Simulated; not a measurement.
The numbers below are computed, except where a source is named.
All-electron atom: neutral ruthenium in [Kr] 4d7 5s1. Level of theory: non-relativistic Kohn-Sham, BLYP, spin-polarised, spherical densities, point nucleus; open shells are filled with parallel spins first (spin-orbit coupling, left out, can overturn this in heavy ions); relativity is left out, which matters for an element this heavy (a radial shooting solver on a logarithmic mesh with Libxc functionals).

Radial electron density D(r) = 4 pi r^2 rho(r):

| r (bohr) | D(r) (e/bohr) | spin D(r) |
|---|---|---|
| 0.001141 | 0.8808 | 0.0000815 |
| 0.001546 | 1.561 | 0.000144 |
| 0.002112 | 2.772 | 0.000256 |
| 0.002862 | 4.766 | 0.000439 |
| 0.00391 | 8.112 | 0.000744 |
| 0.005299 | 13.19 | 0.00120 |
| 0.007182 | 20.54 | 0.00184 |
| 0.009811 | 30.45 | 0.00263 |
| 0.0133 | 41.32 | 0.00331 |
| 0.01817 | 50.83 | 0.00343 |
| 0.02462 | 54.74 | 0.00240 |
| 0.03363 | 51.78 | 0.000311 |
| 0.04558 | 47.20 | 0.000170 |
| 0.06178 | 50.59 | 0.0101 |
| 0.0844 | 63.35 | 0.0469 |
| 0.1144 | 68.38 | 0.131 |
| 0.1563 | 54.99 | 0.287 |
| 0.2118 | 45.10 | 0.459 |
| 0.287 | 52.40 | 0.452 |
| 0.3921 | 48.03 | 0.133 |
| 0.5314 | 24.72 | 0.0330 |
| 0.726 | 13.27 | 0.811 |
| 0.9839 | 14.19 | 1.85 |
| 1.333 | 10.37 | 2.02 |
| 1.822 | 4.661 | 1.46 |
| 2.469 | 1.875 | 0.900 |
| 3.373 | 0.7391 | 0.469 |
| 4.571 | 0.2402 | 0.178 |
| 6.245 | 0.04650 | 0.0379 |
| 8.464 | 0.004691 | 0.00404 |
| 11.47 | 0.0001885 | 0.000168 |

D(r) has 4 maxima, at r = 0.0250, 0.107, 0.321, 0.968 bohr, and minima at 0.0486, 0.210, 0.756 bohr, inside which lie 2.04, 11.20, 29.12 electrons.

Timing: the run behind this took 0.27 s (wall time) on one thread (processor not recorded).
